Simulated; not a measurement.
All-electron atom: Te3+ in [Kr] 4d10 5s2 6p1 (not the ground configuration). Calculated with a radial shooting solver on a logarithmic mesh with Libxc functionals: scalar-relativistic Kohn-Sham, r2SCAN, spin-polarised, spherical densities, finite nucleus; open shells are filled with parallel spins first (spin-orbit coupling, left out, can overturn this in heavy ions); meta-GGA in the generalised Kohn-Sham scheme; Fermi nuclear charge, rms radius 4.7423 fm.

Unscreened Slater integrals over Kohn-Sham orbitals (hartree). They are taken over the spin-up orbitals. Empty in this configuration: 5p.

| integral | value |
|---|---|
| F0(6p,6p) | 0.19613 |
| F2(6p,6p) | 0.10925 |
| F0(6p,5s) | 0.24492 |
| G1(6p,5s) | 0.026713 |
| F0(6p,4d) | 0.26037 |
| F2(6p,4d) | 0.037258 |
| G1(6p,4d) | 0.0096390 |
| G3(6p,4d) | 0.0096686 |
| F0(6p,4p) | 0.26267 |
| F2(6p,4p) | 0.031856 |
| G0(6p,4p) | 0.0057312 |
| G2(6p,4p) | 0.0077309 |
| F0(6p,5p) | 0.23989 |
| F2(6p,5p) | 0.075123 |
| G0(6p,5p) | 0.016014 |
| G2(6p,5p) | 0.022465 |
| F0(5s,5s) | 0.48034 |
| F0(5s,4d) | 0.58127 |
| G2(5s,4d) | 0.077743 |
| F0(5s,4p) | 0.59452 |
| G1(5s,4p) | 0.044730 |
| F0(5s,5p) | 0.44458 |
| G1(5s,5p) | 0.29829 |
| F0(4d,4d) | 0.93966 |
| F2(4d,4d) | 0.47631 |
| F4(4d,4d) | 0.31580 |
| F0(4d,4p) | 1.0085 |
| F2(4d,4p) | 0.51276 |
| G1(4d,4p) | 0.65220 |
| G3(4d,4p) | 0.40381 |
| F0(4d,5p) | 0.51652 |
| F2(4d,5p) | 0.15422 |
| G1(4d,5p) | 0.050913 |
| G3(4d,5p) | 0.047474 |
| F0(4p,4p) | 1.0952 |
| F2(4p,4p) | 0.57625 |
| F0(4p,5p) | 0.52635 |
| F2(4p,5p) | 0.13284 |
| G0(4p,5p) | 0.026942 |
| G2(4p,5p) | 0.034884 |
| F0(5p,5p) | 0.41705 |
| F2(5p,5p) | 0.22671 |

Derived for the open shells (J is the average intra-shell exchange parameter used in DFT+U). 6p: J = F2/5 = 0.02185 hartree.

Timing: the calculation behind this took 0.38 s of wall time on one thread of Arm Neoverse N1. The host was shared, so the time is rough.
